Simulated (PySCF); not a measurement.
## Level dependence for SMILES [Se+](C)(C)C, [C3H9Se]+

Cartesian coordinates in Å; atom numbers follow the order of the lines, from 1:
```xyz
13

C    -0.2299    1.6561    0.3973
Se   -0.1434   -0.1767    0.9930
C     1.5557   -0.6871    0.2357
C    -1.3368   -0.9912   -0.2847
H    -0.0087    1.7112   -0.6765
H     0.5022    2.2276    0.9838
H    -1.2428    2.0226    0.6131
H     1.5780   -0.4413   -0.8340
H     1.6781   -1.7665    0.3982
H     2.3344   -0.1405    0.7850
H    -1.0300   -0.7276   -1.3051
H    -1.2968   -2.0774   -0.1257
H    -2.3495   -0.6247   -0.0681
```

Total charge +1.

Two-component X2C with spin–orbit coupling, PySCF, PBE0-D3(BJ)/def2-SVP geometry. At PBE/pcSseg-1 (x2c-TZVPall-2c with free s on Se), spin–orbit X2C: σ(Se, atom 2), ppm = 1669; σ(C1), ppm = 154.4; Vzz(Se, atom 2), au = -3.468.

Question: How do these values move with PBE0/pcJ-1 (dyall-v2z on Se), spin–orbit X2C; B3LYP/pcJ-1 (dyall-v2z on Se), spin–orbit X2C; BHandHLYP/pcJ-1 (dyall-v2z on Se), spin–orbit X2C; KT2/pcJ-1 (dyall-v2z on Se), spin–orbit X2C; PBE/pcJ-1 (dyall-v2z on Se), spin–orbit X2C?

Answer: 
```json
{"level": "PBE0/pcJ-1 (dyall-v2z on Se), spin–orbit X2C", "σ(Se, atom 2), ppm": "1781", "σ(C1), ppm": "161.8", "Vzz(Se, atom 2), au": "-3.705", "basis functions": "254"}
{"level": "B3LYP/pcJ-1 (dyall-v2z on Se), spin–orbit X2C", "σ(Se, atom 2), ppm": "1712", "σ(C1), ppm": "155.8", "Vzz(Se, atom 2), au": "-3.682", "basis functions": "254"}
{"level": "BHandHLYP/pcJ-1 (dyall-v2z on Se), spin–orbit X2C", "σ(Se, atom 2), ppm": "1838", "σ(C1), ppm": "163.0", "Vzz(Se, atom 2), au": "-3.899", "basis functions": "254"}
{"level": "KT2/pcJ-1 (dyall-v2z on Se), spin–orbit X2C", "σ(Se, atom 2), ppm": "1762", "σ(C1), ppm": "163.0", "Vzz(Se, atom 2), au": "-3.373", "basis functions": "254"}
{"level": "PBE/pcJ-1 (dyall-v2z on Se), spin–orbit X2C", "σ(Se, atom 2), ppm": "1670", "σ(C1), ppm": "155.4", "Vzz(Se, atom 2), au": "-3.498", "basis functions": "254"}
```

σ(Se, atom 2), ppm: from 1669 (PBE/pcSseg-1 (x2c-TZVPall-2c with free s on Se), spin–orbit X2C) to 1838 (BHandHLYP/pcJ-1 (dyall-v2z on Se), spin–orbit X2C). σ(C1), ppm: from 154.4 (PBE/pcSseg-1 (x2c-TZVPall-2c with free s on Se), spin–orbit X2C) to 163.0 (KT2/pcJ-1 (dyall-v2z on Se), spin–orbit X2C). Vzz(Se, atom 2), au: from -3.899 (BHandHLYP/pcJ-1 (dyall-v2z on Se), spin–orbit X2C) to -3.373 (KT2/pcJ-1 (dyall-v2z on Se), spin–orbit X2C).

Cost: 6 timed runs behind this (inputs of 13 atoms) took 40 s to 1.9 min of wall time each (median 63 s), on one thread of AMD EPYC 7R43 or Intel Xeon Platinum 8375C. For example: KT2/pcJ-1 Se:dyall-v2z NMR shielding, 43 s; PBE/pcJ-1 Se:dyall-v2z NMR shielding, 47 s; PBE0/pcJ-1 Se:dyall-v2z NMR shielding, 80 s; B3LYP/pcJ-1 Se:dyall-v2z NMR shielding, 92 s; BHandHLYP/pcJ-1 Se:dyall-v2z NMR shielding, 1.9 min. This isn't a like-for-like benchmark. The hosts were shared, so the times are rough.
